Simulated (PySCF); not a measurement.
One of the candidates below gave these computed data.

All candidates are C5H14SSi.

| technique | computed result |
| --- | --- |
| 1H NMR | chemical shifts (computed TMS as zero) by class: 4.51 (2 H), 1.93 (3 H), 1.05 (9 H) ppm [GIAO PBE0/pcSseg-1] |
| Rotational structure | rotational constants A, B, C: 3.311, 0.949, 0.895 GHz [PBE0-D3(BJ)/def2-SVP] |
| Triplet | lowest triplet excitation (Tamm–Dancoff): 4.98 eV [TDA B3LYP/def2-SVPD] |
| 13C NMR | chemical shifts (computed TMS as zero) by class: 28.4 (3 C), 18.8 (1 C), 13.7 (1 C) ppm [GIAO PBE0/pcSseg-1] |
| Valence photoelectron | vertical ionisation energy: 8.76 eV [ΔSCF B3LYP/def2-SVPD] |
| Polarisability | 113.1 au [B3LYP/def2-SVPD] |
| UV, first state | lowest singlet excitation: 5.27 eV (235 nm, f = 0.003) [TDDFT B3LYP/def2-SVPD] |
| Dipole | 0.86 D [B3LYP/def2-SVPD] |

The electronic properties come from PySCF, for the isolated species, density fitting. Levels stand in brackets. Isolated species at its PBE0-D3(BJ)/def2-SVP geometry (one conformer only). NMR values are class means; diastereotopic atoms form classes of their own.

Question: Which candidate is it?
A. `CC(C)CCS[SiH3]`
B. `CC[C@H](C)S[SiH2]C`
C. `CC[C@@H](C)CS[SiH3]`
D. `CS[SiH2]C(C)(C)C`

Answer: D. It is `CS[SiH2]C(C)(C)C`. Numbering: `[CH3:1][S:2][SiH2:3][C:4]([CH3:5])([CH3:6])[CH3:7]`. Its formula, C5H14SSi, gives 0 degrees of unsaturation, so no ring and no π bond. 5 carbons fall into 3 classes; from least to most shielded: methyl carbon [C5/C6/C7] (28.4 ppm, 3 C), sp3 carbon bound to silicon [C4] (18.8 ppm), S-methyl carbon [C1] (13.7 ppm). Hydrogen classes from least to most shielded: 2 H on an SiH2 silicon, Si3 (4.51 ppm), 3 H on an S-methyl carbon, C1 (1.93 ppm), 9 H on 3 methyl carbons, C5/C6/C7 (1.05 ppm, a mean of values up to 0.6 ppm apart in this geometry). The first electron is taken from the HOMO, whose largest Löwdin shares are 0.70 on the sulfur bonded to C and Si, 0.10 on the S-methyl carbon and 0.09 on the SiH2 silicon. The optimised geometry has point group Cs and is an asymmetric top.

The others, at the same levels:
- `CC[C@@H](C)CS[SiH3]` fails: it has 5 carbon classes against 3; its computed 13C shifts are 40.8 (1 C), 34.9 (1 C), 31.3 (1 C), 15.7 (1 C), 7.6 (1 C) ppm, 1H shifts are 4.53 (3 H), 2.36 (1 H), 2.21 (1 H), 1.46 (1 H), 1.41 (1 H), 1.30 (1 H), 1.09 (3 H), 0.81 (3 H) ppm and lowest singlet excitation is 5.44 eV (228 nm, f = 0.008) (against 5.27 eV).
- `CC[C@H](C)S[SiH2]C` fails: it has 5 carbon classes against 3; its computed 13C shifts are 47.9 (1 C), 35.5 (1 C), 27.6 (1 C), 14.7 (1 C), -5.8 (1 C) ppm, 1H shifts are 4.84 (1 H), 4.77 (1 H), 2.13 (1 H), 1.50 (1 H), 1.39 (3 H), 1.18 (3 H), 1.18 (1 H), 0.43 (3 H) ppm and vertical ionisation energy is 8.60 eV (against 8.76 eV).
- `CC(C)CCS[SiH3]` fails: it has 4 carbon classes against 3; its computed 13C shifts are 43.9 (1 C), 33.6 (1 C), 30.4 (1 C), 23.6 (2 C) ppm, 1H shifts are 4.58 (3 H), 2.32 (2 H), 1.19 (2 H), 1.13 (1 H), 0.92 (6 H) ppm and smallest rotational constant is 0.635 GHz (against 0.895 GHz).

Each candidate is one conformer, not necessarily the lowest. The conformers computed, where there is a choice (atom-mapped SMILES and torsion angles):
- `[CH3:1][S:2][SiH2:3][C:4]([CH3:5])([CH3:6])[CH3:7]`: C1–S2–Si3–C4 180°, S2–Si3–C4–C5 60°
- `[CH3:1][CH2:2][C@@H:3]([CH3:4])[CH2:5][S:6][SiH3:7]`: C1–C2–C3–C4 -63°, C2–C3–C5–S6 173°, C3–C5–S6–Si7 -67°
- `[CH3:1][CH2:2][C@H:3]([CH3:4])[S:5][SiH2:6][CH3:7]`: C1–C2–C3–C4 -172°, C2–C3–S5–Si6 -144°, C3–S5–Si6–C7 -179°
- `[CH3:1][CH:2]([CH3:3])[CH2:4][CH2:5][S:6][SiH3:7]`: C1–C2–C4–C5 64°, C2–C4–C5–S6 -178°, C4–C5–S6–Si7 -68°

Wall-clock times with 21 atoms in the input: PBE0/pcSseg-1 NMR shielding (4 runs), 68 to 90 s each; PBE0-D3(BJ)/def2-SVP geometry optimisation (2 runs), 1.7 to 3 min each; TDDFT B3LYP/def2-SVPD (3 runs), 4.6 to 5.3 min each. They ran on one thread of Arm Neoverse N1 or Intel Xeon at 2.5 GHz. The times give a sense of scale, and aren't a controlled comparison. The hosts were shared with other jobs, which can slow a run.
